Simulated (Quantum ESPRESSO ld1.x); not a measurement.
The uranium ion U40+, configuration [Kr] 4d10 4f6 (the NIST ground configuration).

Method: scalar-relativistic Kohn-Sham, LDA (Slater exchange, Perdew-Zunger correlation), spin-polarised, spherical densities, point nucleus; open shells are filled with parallel spins first; computed with ld1.x of Quantum ESPRESSO 7.5.

Energy parts (eV):
part                      energy
total                  -735757.2
kinetic                 870377.5
electron-nucleus      -1780961.3
Hartree                 185536.1
exchange-correlation    -10709.5

Orbitals (lengths in bohr, moments of r in powers of bohr):
orbital,occ.,eigenvalue (eV),<r^4>,<1/r>
1s up,1,-117615,1.955e-07,123.0
1s down,1,-117615,1.955e-07,123.0
2s up,1,-23277.8,0.00002677,28.96
2s down,1,-23277.2,0.00002677,28.96
2p up,3,-19601.8,0.00002441,24.15
2p down,3,-19601.3,0.00002440,24.15
3s up,1,-7041.08,0.0009302,10.71
3s down,1,-7031.73,0.0009275,10.72
3p up,3,-6018.80,0.001102,9.358
3p down,3,-6009.00,0.001098,9.368
3d up,5,-5140.33,0.0008428,8.682
3d down,5,-5132.57,0.0008384,8.691
4s up,1,-2841.57,0.01612,4.881
4s down,1,-2828.79,0.01620,4.871
4p up,3,-2488.69,0.02097,4.348
4p down,3,-2476.82,0.02110,4.338
4d up,5,-2146.98,0.02329,4.003
4d down,5,-2135.23,0.02349,3.992
4f up,6,-1808.84,0.01948,3.730
4f down,0,-1795.16,0.01978,3.722

The highest occupied level is 4f up at -1808.8 eV. For comparison, the ionisation energy in NIST's Atomic Spectra Database is 1830 eV (theoretical). In exact Kohn-Sham theory the highest level is minus the ionisation energy; the functional's error, spin-orbit coupling or QED terms that a run lacks, the filling of open shells and the uncertainty of a tabulated value can all part the two. The density falls to 0.001 e/bohr^3 at r = 0.98 bohr. Spin moment in Bohr magnetons: 6.

Beside tabulated values, note that scalar-relativistic runs lack spin-orbit coupling.

The run behind this took 0.86 s of wall time on one thread (processor not recorded).
